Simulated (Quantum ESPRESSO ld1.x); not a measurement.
The numbers below are computed, except where a source is named.
Task: The aim is neutral fermium in [Rn] 5f12 7s2. This ld1.x (Quantum ESPRESSO 7.5) run was made with `OMP_NUM_THREADS=1 ld1.x < ld1.in > ld1.out`. Can the result be used? Name any fault.

```
 &input
    zed=100.0,
    iswitch=1,
    rel=1,
    dft='PZ',
    config='[Rn] 5f12 7s2',
    relativistic=1,
    prefix='ld1',
    max_out_wfc=37,
    file_charge='ld1.rho',
 /
```

Output (excerpt):

```
     Program LD1 v.7.5 starts

 %%%%%%%%%%%%%%%%%%%%%%%%%%%%%%%%%%%%%%%%%%%%%%%%%%%%%%%%%%%%%%%%%%%%%%%%%%%%%%
     Error in routine ld1_readin (5010):
     reading input namelist
 %%%%%%%%%%%%%%%%%%%%%%%%%%%%%%%%%%%%%%%%%%%%%%%%%%%%%%%%%%%%%%%%%%%%%%%%%%%%%%

     stopping ...
```

Result: No (refused). The line at issue: relativistic=1. The program stops in ld1_readin with "reading input namelist": the namelist holds a keyword that &input does not know. The sound input gives -34716.880 hartree.
